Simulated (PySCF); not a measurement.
A species of formula C8H12N2 has this rotational fingerprint, computed with PBE0/pcSseg-1 in PySCF (dipole) on a GFN2-xTB geometry, gas phase:

| Quantity | Value |
| --- | --- |
| Rotational constants | A = 3313, B = 794.4, C = 745.6 MHz |
| Dipole components | \|μa\| = 0.57 D, \|μb\| = 3.62 D, \|μc\| = 0.00 D |
| Inertial defect | -110.90 u·Å² |
| κ | -0.96 |

Question: Which candidate fits, each taken in the one conformer that was computed?
A. `[CH2:1]=[CH:2]/[CH:3]=[N:4]\[N:5]=[C:6](/[CH:7]=[CH2:8])[CH2:9][CH3:10]` with C1–C2–C3–N4 -177°, C3–N4–N5–C6 105°, N5–C6–C7–C8 14°, N5–C6–C9–C10 -111°
B. `[CH:1]#[C:2][C@@H:3]([C:4]#[N:5])[CH2:6][CH2:7][CH2:8][NH:9][CH3:10]` with C2–C3–C6–C7 175°, C3–C6–C7–C8 -66°, C6–C7–C8–N9 70°, C7–C8–N9–C10 180°
C. `[CH2:1]=[CH:2][C:3]([CH:4]=[CH2:5])=[N:6]/[N:7]=[CH:8]/[CH2:9][CH3:10]` with C1–C2–C3–C4 -168°, C2–C3–C4–C5 179°, C3–N6–N7–C8 108°, N7–C8–C9–C10 -120°
D. `[CH3:1][c:2]1[cH:3][cH:4][c:5]([CH:6]([CH3:7])[CH3:8])[n:9][n:10]1` with C4–C5–C6–C7 119°
E. `[CH3:1][c:2]1[cH:3][cH:4][n:5][n:6]1[CH:7]1[CH2:8][CH2:9][CH2:10]1` with N5–N6–C7–C8 -60°, N6–C7–C8–C9 132°, C7–C8–C9–C10 -14°, C8–C9–C10–C7 14°, N6–C7–C10–C9 -132°

Answer: D. It is Cc1ccc(C(C)C)nn1, a near-prolate asymmetric top, point group Cs. The candidates at the same level (rigid rotor, commonest isotopes):

```csv
SMILES,A (MHz),B (MHz),C (MHz),μa (D),μb (D),μc (D),Δ (u·Å²),point group,rotor
C#C[C@@H](C#N)CCCNC,1778,769.7,738.3,2.81,2.89,1.35,-256.25,C1,near-prolate asymmetric top
Cc1ccc(C(C)C)nn1,3313,794.4,745.6,0.57,3.62,0.00,-110.90,Cs,near-prolate asymmetric top
C=CC(C=C)=N/N=C/CC,2259,671.2,529.1,0.74,0.99,0.96,-21.41,C1,asymmetric top
Cc1ccnn1C1CCC1,2638,1008,825.7,0.10,2.46,0.07,-81.13,C1,asymmetric top
C=C/C=N\N=C(/C=C)CC,2556,679.2,617.5,0.02,1.00,1.40,-123.33,C1,near-prolate asymmetric top
```

`C=CC(C=C)=N/N=C/CC` has A 32 % too low; `C#C[C@@H](C#N)CCCNC` has A 46 % too low; `Cc1ccnn1C1CCC1` has B 27 % too high; `C=C/C=N\N=C(/C=C)CC` has A 23 % too low. In the right answer the mirror of this Cs structure is the ab plane, so μc vanishes by symmetry. No structure here is proved a minimum.

Run times: 5 timed runs behind this (PBE0/pcSseg-1 NMR shielding; inputs of 22 atoms) took 49 s to 2.3 min of wall time each (median 59 s), on one thread of Arm Neoverse V2 or Intel Xeon 6975P-C (where recorded). Some hosts were shared with other jobs, which can slow a run.
